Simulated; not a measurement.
A geometry relaxed with CAM-B3LYP-D3(BJ)/def2-TZVP, charge 0, multiplicity 1:

```xyz
8

B      2.0570    -0.0292    -0.6011
N      0.8523    -0.2199    -0.4184
C     -0.4758    -0.4694    -0.2259
C     -1.3661     0.4371     0.1515
H      3.1961     0.1533    -0.7734
H     -0.7802    -1.4958    -0.4060
H     -1.0818     1.4639     0.3353
H     -2.4014     0.1600     0.2827
```

### Question
Write the SMILES and the bond lengths and angles.

### Answer
`B=NC=C`
Bonded distances (Å): B1–N2 1.233, B1–H5 1.166, N2–C3 1.365, C3–C4 1.326, C3–H6 1.086, C4–H7 1.081, C4–H8 1.080. Bond angles (°): N2–B1–H5 179.9, B1–N2–C3 178.3, N2–C3–C4 124.7, N2–C3–H6 115.0, C4–C3–H6 120.4, C3–C4–H7 121.4, C3–C4–H8 120.2, H7–C4–H8 118.4.
